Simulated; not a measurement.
Reactions of C$_{2}$H$_{6}$FGaS, SMILES `[CH3][Ga]([SH])[CH2]F`.

Calculated with an electronic-structure code (gas phase, PBE0-D4/def2-TZVP geometries, no zero-point term in ΔE). CCSD(T)/CBS adds triple-zeta CCSD(T) − MP2 to the extrapolated MP2 energy (def2 sets, frozen cores). This one scheme is used for every species, atoms too. Functionals use def2-TZVPP. Open shells (•) are unrestricted, without spin–orbit coupling. Spin–orbit coupling would lower the free atoms: a little for C, F, S; clearly for Ga. For Ga outer-core shells are correlated without core-valence functions, so the limit isn't a true one: a few kJ/mol of doubt a bond, and 10 to 20 or more in all where bonds break to atoms. Scalar relativity is left out up to krypton. One conformer a species, not always the lowest.

```json
{"reaction": "`[CH3][Ga]([SH])[CH2]F` → `C[CH2][Ga]([F])[SH]`", "CCSD/CBS(def2) (eV)": "-1.70", "ωB97X-V (eV)": "-1.65", "MP2/CBS(def2) (eV)": "-1.78"}
{"reaction": "`[CH3][Ga]([SH])[CH2]F` + `F[SiH2]S[SiH3]` → `C[SiH2]S[SiH2]F` + `F[CH2][GaH][SH]`", "CCSD/CBS(def2) (eV)": "-0.13", "ωB97X-V (eV)": "-0.19", "MP2/CBS(def2) (eV)": "-0.13"}
{"reaction": "`[CH3][Ga]([SH])[CH2]F` → `[CH2]` (triplet) + `F[CH2][GaH][SH]`", "CCSD/CBS(def2) (eV)": "4.79", "ωB97X-V (eV)": "4.95", "MP2/CBS(def2) (eV)": "5.07"}
{"reaction": "`[CH3][Ga]([SH])[CH2]F` + H₂ → `[CH3][GaH][SH]` + fluoromethane", "CCSD/CBS(def2) (eV)": "-0.50", "ωB97X-V (eV)": "-0.49", "MP2/CBS(def2) (eV)": "-0.40"}
{"reaction": "`[CH3][Ga]([SH])[CH2]F` + H₂ → `[CH3][GaH][CH2]F` + H₂S", "CCSD/CBS(def2) (eV)": "0.87", "ωB97X-V (eV)": "0.86", "MP2/CBS(def2) (eV)": "1.03"}
{"reaction": "`[CH3][Ga]([SH])[CH2]F` + CH₃OH → `C[O][Ga]([CH3])[SH]` + fluoromethane", "CCSD/CBS(def2) (eV)": "-0.90", "ωB97X-V (eV)": "-0.91", "MP2/CBS(def2) (eV)": "-0.93"}
{"reaction": "`[CH3][Ga]([SH])[CH2]F` + `CBS` → `CBSCF` + `[CH3][GaH][SH]`", "CCSD/CBS(def2) (eV)": "0.20", "ωB97X-V (eV)": "0.14", "MP2/CBS(def2) (eV)": "0.18"}
{"reaction": "`[CH3][Ga]([SH])[CH2]F` + `C=N` → `C=NCF` + `[CH3][GaH][SH]`", "CCSD/CBS(def2) (eV)": "-0.01", "ωB97X-V (eV)": "-0.10", "MP2/CBS(def2) (eV)": "-0.01"}
{"reaction": "`[CH3][Ga]([SH])[CH2]F` + NH₃ → `[CH3][Ga]([NH2])[SH]` + fluoromethane", "CCSD/CBS(def2) (eV)": "-0.73", "ωB97X-V (eV)": "-0.69", "MP2/CBS(def2) (eV)": "-0.75"}
{"reaction": "`[CH3][Ga]([SH])[CH2]F` → 2 C• + F• + Ga• + 6 H• + S•", "CCSD/CBS(def2) (eV)": "38.52", "ωB97X-V (eV)": "39.14", "MP2/CBS(def2) (eV)": "39.67"}
```

(1) Give the CCSD(T)/CBS values in the same order. (Best estimate.)

Largest T1 diagnostic: 0.013, for Ga•.

## Answers

(1) The calculation gave: -1.69, -0.13, 4.91, -0.45, 0.93, -0.90, 0.19, -0.01, -0.71, 39.10 eV.

Wall-clock times of runs on species here (2 to 12 atoms): PBE0-D4/def2-TZVPP single point (19 runs), 0.05 to 18 s each on 2 to 4 threads, plus one NVIDIA H100 GPU for one of the runs; wB97X-V/def2-TZVPP single point (19 runs), 0.15 to 23 s each on 2 to 4 threads, plus one NVIDIA H100 GPU for one of the runs; PBE0-D4/def2-TZVP relaxation (19 runs), 0.15 s to 2 min each on 2 to 4 threads, plus one NVIDIA H100 GPU for 2 of the runs; CCSD(T)/def2-TZVPP single point (19 runs), 0.1 s to 6.3 min each on 2 to 4 threads, plus one NVIDIA H100 GPU for 3 of the runs; PBE0-D4/def2-TZVP vibrational analysis (15 runs), 0.15 s to 8.5 min each on 2 to 4 threads, plus one NVIDIA H100 GPU for 2 of the runs. They ran on various AMD EPYC, Arm Neoverse and Intel Xeon processors (where recorded). Some hosts and some GPUs were shared, so the times are rough. The program was a development build.
